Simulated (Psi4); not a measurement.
**MP2, SCS-MP2 and SOS-MP2 from spin components**

System: C$_{3}$H$_{2}$F$_{2}$, singlet, at a GFN2-xTB geometry. Level: MP2/def2-SVP in Psi4. Sums are taken with unrounded values, so a last digit can differ.

The Psi4 input:
```
memory 2 GB

molecule {
0 1
  C    -2.17375340    0.01530894   -0.01188252
  C    -0.87978136    0.00619597   -0.00480920
  C     0.41597950   -0.00292959    0.00227389
  F     1.19267818    1.03952717   -0.30069797
  F     1.17456058   -1.05619876    0.31363815
  H    -2.73690941   -0.23918534   -0.89666413
  H    -2.74290786    0.27777766    0.86670949
}

set basis def2-svp
set freeze_core true

energy('mp2')
print_variables()
```

It gave an SCF energy of -313.304432 Eh, a same-spin correlation energy of -0.196988 Eh and an opposite-spin one of -0.548005 Eh.

Problem. Work out the MP2, SCS-MP2 (6/5 and 1/3) and SOS-MP2 (1.3 and 0) correlation and total energies.

Solution. MP2: -0.548005 + (-0.196988) = -0.744993 Eh, total -314.049425 Eh, as the program printed. SCS-MP2: 1.2 × (-0.548005) + (-0.196988)/3 = -0.723268 Eh, total -314.027701 Eh. SOS-MP2: 1.3 × (-0.548005) = -0.712406 Eh, total -314.016839 Eh. Opposite spins carry 74 % of the MP2 correlation; same-spin pairs are already kept apart by exchange.
